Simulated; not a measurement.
Values are calculated unless marked as measured or tabulated.
Species: the tantalum ion Ta14+. Configuration: [Kr] 4d10 4f(5/2: 6, 7/2: 6) 5s1 (not the ground configuration). Code: a radial shooting solver on a logarithmic mesh with Libxc functionals. Model: Dirac Kohn-Sham, PBE, spin-unpolarised, spherical densities, finite nucleus; Fermi nuclear charge, rms radius 5.3507 fm.

Unscreened Slater integrals over Kohn-Sham orbitals (eV). Large and small components are both included.

integral,value
"F0(4f7/2,4f7/2)",44.032
"F2(4f7/2,4f7/2)",21.960
"F4(4f7/2,4f7/2)",14.000
"F6(4f7/2,4f7/2)",10.137
"F0(4f7/2,4f5/2)",44.252
"F2(4f7/2,4f5/2)",22.056
"F4(4f7/2,4f5/2)",14.059
"G2(4f7/2,4f5/2)",21.969
"G4(4f7/2,4f5/2)",14.006
"G6(4f7/2,4f5/2)",10.142
"F0(4f7/2,5s1/2)",29.827
"G3(4f7/2,5s1/2)",4.4492
"F0(4f7/2,4d5/2)",45.404
"F2(4f7/2,4d5/2)",22.471
"F4(4f7/2,4d5/2)",14.517
"G1(4f7/2,4d5/2)",25.913
"G3(4f7/2,4d5/2)",16.685
"G5(4f7/2,4d5/2)",11.914
"F0(4f5/2,4f5/2)",44.475
"F2(4f5/2,4f5/2)",22.157
"F4(4f5/2,4f5/2)",14.121
"F0(4f5/2,5s1/2)",29.888
"G3(4f5/2,5s1/2)",4.3714
"F0(4f5/2,4d5/2)",45.637
"F2(4f5/2,4d5/2)",22.556
"F4(4f5/2,4d5/2)",14.563
"G1(4f5/2,4d5/2)",25.907
"G3(4f5/2,4d5/2)",16.690
"G5(4f5/2,4d5/2)",11.919
"F0(5s1/2,5s1/2)",25.221
"F0(5s1/2,4d5/2)",30.350
"G2(5s1/2,4d5/2)",3.5382
"F0(4d5/2,4d5/2)",47.317
"F2(4d5/2,4d5/2)",24.114
"F4(4d5/2,4d5/2)",16.189

The run behind this took 0.21 s of wall time on one thread (processor not recorded).
